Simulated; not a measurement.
Cost and result up the ladder for CuCp(CO) (C₆H₅CuO) (13 atoms). Total charge 0; singlet. Geometry: PBE-D4/def2-SVP.

```xyz
13

Cu   -0.852    0.352    0.508
C     0.409    0.518   -1.289
C    -0.087   -0.825   -1.187
C     0.409   -1.390    0.035
C     1.211   -0.396    0.689
C     1.211    0.783   -0.129
H     0.217    1.215   -2.113
H    -0.724   -1.334   -1.921
H     0.218   -2.406    0.399
H     1.741   -0.520    1.641
H     1.740    1.719    0.088
C    -2.279    0.946    1.361
O    -3.214    1.338    1.919
```

The program on 4 threads of Intel Xeon on a shared host. Times are rough, and most runs start from the orbitals of an earlier one. CAM-B3LYP-D4/def2-TZVP serves as the yardstick here, not as an exact answer. Differences are given only for rows in sets of like size (and for xTB, whose basis is part of the method), since another set adds its own error. Binding counts from free atoms at the same level (Cu doublet, C triplet, H doublet, O triplet; other spins of the atoms weren't run), without zero-point energy or a counterpoise term.

The 6-31G sets use Cartesian d functions. B3LYP takes the VWN-RPA correlation. Correlated methods freeze 16 core orbitals. The rows differ in basis, and correlated rows in double-zeta sets carry the largest basis error.

Correlated methods converge slowly with the basis, most of all in double-zeta sets.

| level | functions | wall time | binding energy per atom (eV) | difference from CAM-B3LYP-D4/def2-TZVP (eV) | remarks |
| --- | --- | --- | --- | --- | --- |
| HF/6-31G | 102 | 2.4 s | 3.27 | – | – |
| B3LYP-D4/6-31G | 102 | 4.4 s | 4.81 | – | – |
| PBE0-D4/def2-SVP | 154 | 6 s | 4.97 | – | – |
| PBE-D4/def2-TZVP | 292 | 10 s | 5.04 | 0.23 | – |
| revPBE-D4/def2-TZVP (with forces) | 292 | 11 s | 4.89 | 0.08 | – |
| HF/def2-TZVP | 292 | 13 s | 3.35 | -1.45 | – |
| r2SCAN-D4/def2-TZVP | 292 | 15 s | 4.89 | 0.09 | – |
| PBE0-D4/def2-TZVP | 292 | 16 s | 4.88 | 0.07 | – |
| CAM-B3LYP-D4/def2-TZVP | 292 | 20 s | 4.80 | 0.00 | – |
| revPBE-D4/def2-TZVPD | 355 | 21 s | 4.89 | 0.08 | – |
| PBE-D4/def2-TZVPD | 355 | 22 s | 5.04 | 0.23 | – |
| PBE0-D4/def2-TZVPD | 355 | 28 s | 4.88 | 0.08 | – |
| MP2/def2-TZVP | 292 | 37 s | 4.89 | 0.08 | test for broken spin undecided |
| CCSD(T)/def2-SVP | 154 | 1.7 min | 4.65 | – | test for broken spin undecided |
